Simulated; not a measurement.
Reactions of `O[SiH](O)O[SiH](O)F`.

Isolated molecules relaxed with PBE0-D4/def2-TZVP; ΔE leaves out vibrations. CBS: MP2 limit from def2 TZ/QZ plus the TZ coupled-cluster correction, frozen cores. This one scheme is used for every species. Functionals use def2-TZVPP. For Ge outer-core shells are correlated without core-valence functions, which leaves a few kJ/mol of doubt a bond. Scalar relativity is left out up to krypton. One conformer a species, not always the lowest.

```json
{"reaction": "`O[SiH](O)O[SiH](O)F` + `C[SiH2]O` → `C[SiH](O)[SiH](O)O` + `O[SiH](O)F`", "ωB97M-V (kcal/mol)": "38.3", "r2SCAN-D4 (kcal/mol)": "37.0", "ωB97X-V (kcal/mol)": "36.7"}
{"reaction": "`O[SiH](O)O[SiH](O)F` + H₂ → `O[SiH](O)O[SiH2]F` + H₂O", "ωB97M-V (kcal/mol)": "26.1", "r2SCAN-D4 (kcal/mol)": "27.1", "ωB97X-V (kcal/mol)": "25.3"}
{"reaction": "`O[SiH](O)O[SiH](O)F` + `O[SiH](F)S` → `O[SiH](O)S[SiH](O)F` + `O[SiH](O)F`", "ωB97M-V (kcal/mol)": "13.6", "r2SCAN-D4 (kcal/mol)": "12.7", "ωB97X-V (kcal/mol)": "13.9"}
{"reaction": "`O[SiH](O)O[SiH](O)F` + CH₃NH₂ → `CN[SiH](O)O` + `O[SiH](O)F`", "ωB97M-V (kcal/mol)": "15.5", "r2SCAN-D4 (kcal/mol)": "15.7", "ωB97X-V (kcal/mol)": "15.6"}
{"reaction": "`O[SiH](O)O[SiH](O)F` → `O[SiH](O)O` + `O[Si]F`", "ωB97M-V (kcal/mol)": "63.4", "r2SCAN-D4 (kcal/mol)": "69.4", "ωB97X-V (kcal/mol)": "67.4"}
{"reaction": "`O[SiH](O)O[SiH](O)F` + `N[SiH](Cl)Cl` → `O[SiH](O)N[SiH](Cl)Cl` + `O[SiH](O)F`", "ωB97M-V (kcal/mol)": "13.8", "r2SCAN-D4 (kcal/mol)": "14.1", "ωB97X-V (kcal/mol)": "14.1"}
{"reaction": "`O[SiH](O)O[SiH](O)F` + `C=C[SiH](C)O` → `C=C[SiH](O)O` + `C[Si@H](O)O[Si@@H](O)F`", "ωB97M-V (kcal/mol)": "-1.4", "r2SCAN-D4 (kcal/mol)": "-1.1", "ωB97X-V (kcal/mol)": "-1.4"}
{"reaction": "`O[SiH](O)O[SiH](O)F` + CH₄ → `C[Si@H](O)O[Si@@H](O)F` + H₂O", "ωB97M-V (kcal/mol)": "27.0", "r2SCAN-D4 (kcal/mol)": "27.8", "ωB97X-V (kcal/mol)": "27.1"}
{"reaction": "`O[SiH](O)O[SiH](O)F` + `O[SiH](O)S` → `O[SiH](O)S[SiH](O)O` + `O[SiH](O)F`", "ωB97M-V (kcal/mol)": "12.8", "r2SCAN-D4 (kcal/mol)": "11.8", "ωB97X-V (kcal/mol)": "13.1"}
{"reaction": "`O[SiH](O)O[SiH](O)F` + `[SiH3][NH][GeH3]` → `O[SiH](F)N[SiH3]` + `O[SiH](O)[O][GeH3]`", "ωB97M-V (kcal/mol)": "6.4", "r2SCAN-D4 (kcal/mol)": "6.4", "ωB97X-V (kcal/mol)": "6.2"}
```

Task: Give the CCSD(T)/CBS values in the same order. (Estimate.)

Result: the program gave: 37.9, 24.9, 13.9, 15.7, 66.7, 13.8, -1.0, 26.7, 13.1, 6.9 kcal/mol.

Largest T1 diagnostic: 0.015, for `O[Si]F`.

Wall times of runs on species here (2 to 14 atoms): PBE0-D4/def2-TZVPP single point (24 runs), 0.05 to 14 s each on 2 to 4 threads, plus one NVIDIA H100 GPU for 6 of the runs; B97M-V/def2-TZVPP single point (15 runs), 0.15 to 19 s each on 2 to 4 threads; CCSD(T)/def2-TZVPP single point (24 runs), 0.1 s to 16 min each on 2 to 4 threads, plus one NVIDIA H100 GPU for 9 of the runs; PBE0-D4/def2-TZVP vibrational analysis (15 runs), 0.15 s to 5.1 min each on 2 to 4 threads. They ran on various AMD EPYC and Arm Neoverse processors (where recorded). Some hosts and some GPUs were shared, so the times are rough. The program was a development build.
